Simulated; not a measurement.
Consider the formal exchange of groups at the Si–S bond: `CO[SiH2]S[SiH2]O` + `[CH3][AlH2]` → `CO[SiH2][AlH][CH3]` + `O[SiH2]S`.

Calculated with an electronic-structure code (gas phase, PBE0-D4/def2-TZVP geometries, no zero-point term in ΔE). CBS: MP2 limit from def2 TZ/QZ plus the TZ coupled-cluster correction, frozen cores. This one scheme is used for every species. DFT in def2-TZVPP. Each species was taken in one conformer, which may not be the lowest.

`CO[SiH2]S[SiH2]O`:

```xyz
14

C    -1.491    1.355   -0.659
O    -0.763    0.202   -1.052
Si    0.883    0.218   -1.176
S     1.794    0.477    0.727
Si    0.954   -1.305    1.591
O    -0.680   -1.319    1.491
H    -1.254    2.207   -1.304
H    -2.554    1.130   -0.752
H    -1.270    1.623    0.378
H     1.335    1.352   -2.019
H     1.214   -1.101   -1.760
H     1.324   -1.303    3.022
H     1.545   -2.469    0.883
H    -1.039   -1.068    0.630
```

`[CH3][AlH2]`:

Z-matrix (Å, degrees):
```
C
Al 1 1.950
H 1 1.093 2 112.5
H 1 1.093 2 112.6 3 123.1
H 1 1.097 2 109.5 3 -118.4
H 2 1.590 1 120.6 3 29.8
H 2 1.590 1 120.6 3 -151.5
```

`CO[SiH2][AlH][CH3]`:

```xyz
14

C     0.172   -1.356   -1.659
O     0.524   -0.012   -1.861
Si   -0.378    1.219   -1.206
Al   -0.408    1.176    1.268
C     0.518   -0.220    2.277
H     0.103   -1.605   -0.591
H     0.943   -1.987   -2.105
H    -0.789   -1.598   -2.130
H    -1.771    1.163   -1.761
H     0.240    2.467   -1.736
H    -1.216    2.309    2.049
H     0.875    0.135    3.247
H     1.364   -0.644    1.729
H    -0.177   -1.045    2.479
```

`O[SiH2]S`:

Cartesian coordinates in Å:
```
O 0.436 -1.056 -0.976
Si -0.518 -0.152 0.008
S 0.456 1.583 0.775
H 0.881 -0.601 -1.694
H -1.696 0.412 -0.698
H -0.916 -1.077 1.090
H 1.358 0.892 1.494
```

Is it downhill or uphill in electronic energy at CCSD(T)/CBS, and by how much? (Estimate.)

The program gave: Uphill: ΔE = +22.0 kcal/mol.

What do these levels give: PBE-D4, r2SCAN-D4, ωB97M-V, B2PLYP, CCSD/def2-TZVPP, SCS-MP2/def2-QZVPP? (Best estimate.)

The program gave: PBE-D4 19.2, r2SCAN-D4 21.7, ωB97M-V 23.5, B2PLYP 21.0, CCSD/def2-TZVPP 20.6, SCS-MP2/def2-QZVPP 23.4 kcal/mol.

Largest T1 diagnostic among the species: 0.012.

In def2-TZVPP, CCSD(T) changes the Hartree–Fock value by +1.1 kcal/mol (the triples alone add +0.7 kcal/mol) and MP2 changes it by +4.3 kcal/mol. From PBE to PBE0 (25 % exact exchange), in def2-TZVPP and without D4, ΔE moves by +1.3 kcal/mol.

Wall times of runs on species here (7 to 14 atoms): PBE-D4/def2-TZVPP single point (4 runs), 1.3 to 4 s each on 2 to 4 threads, plus one NVIDIA H100 GPU for one of the runs; B97M-V/def2-TZVPP single point (2 runs), 4.2 to 12 s each on 2 threads; CCSD(T)/def2-TZVPP single point (4 runs), 6 s to 17 min each on 2 to 4 threads, plus one NVIDIA H100 GPU for one of the runs; CCSD(T)/def2-QZVPP single point, 6.2 min on 2 threads. They ran on various AMD EPYC and Arm Neoverse processors (where recorded). Some hosts and some GPUs were shared, so the times are rough. The program was a development build.
